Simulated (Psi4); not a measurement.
F7Re, singlet, at a GFN2-xTB geometry (such geometries of metal compounds can be far from the true shape) (core potentials on Re).

Input for Psi4:
```
memory 2 GB

molecule {
0 1
Re    0.00000000    0.00000000    0.00000000
F     0.26548101    1.80612236   -0.29229660
F     0.04380752   -0.28931968   -1.74793913
F    -0.04380752    0.28931968    1.74793913
F    -1.65749255    0.80027314   -0.17400229
F     0.86031045   -1.61084100    0.28818856
F    -1.28986775   -1.31152636    0.18475728
F     1.82156884    0.31597187   -0.00664695
}

set {
  basis def2-sv(p)
}

energy('b3lyp')
print_variables()
```

What is the computed total energy (B3LYP/def2-SV(P) (Psi4 1.11))?

-776.6628 Eh

What is the computed dipole moment (B3LYP/def2-SV(P))?

0.00 D

Predict the number of basis functions from B3LYP/def2-SV(P).

123

What is the computed nuclear repulsion energy (B3LYP/def2-SV(P))?

612.8388 Eh
